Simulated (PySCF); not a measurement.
I₂, triplet, at a GFN2-xTB geometry (a higher spin typed on purpose: for a closed-shell molecule this is an excited state) (core potentials on I).

The PySCF input:
```python
from pyscf import gto, scf, dft, solvent

mol = gto.Mole()
mol.atom = '''
    I    -0.000000   -0.000000   -1.584197
    I     0.000000    0.000000    1.584197
'''
mol.basis = 'def2-svpd'
mol.ecp = {'I': 'def2-svpd'}
mol.charge = 0
mol.spin = 2
mol.verbose = 4
mol.build()

mf = dft.UKS(mol)
mf.xc = 'pbe0'
mf = mf.PCM()
mf.with_solvent.method = 'IEF-PCM'
mf.with_solvent.eps = 19.264
mf.with_solvent.vdw_scale = 1.4
mf.kernel()
```

What nuclear repulsion energy does PBE0/def2-SVPD, IEF-PCM(2-propanol) run with PySCF give?

104.3859 Eh

Predict the <S^2> from PBE0/def2-SVPD, IEF-PCM(2-propanol).

2.006

What is the computed HOMO energy (PBE0/def2-SVPD, IEF-PCM(2-propanol))?

-7.27 eV

Estimate the number of basis functions that PBE0/def2-SVPD, IEF-PCM(2-propanol) returns for this input.

70

Give the total energy at the level PBE0/def2-SVPD, IEF-PCM(2-propanol).

-595.3959 Eh

These values belong to the state on which the SCF converged, which isn't shown to be the lowest.
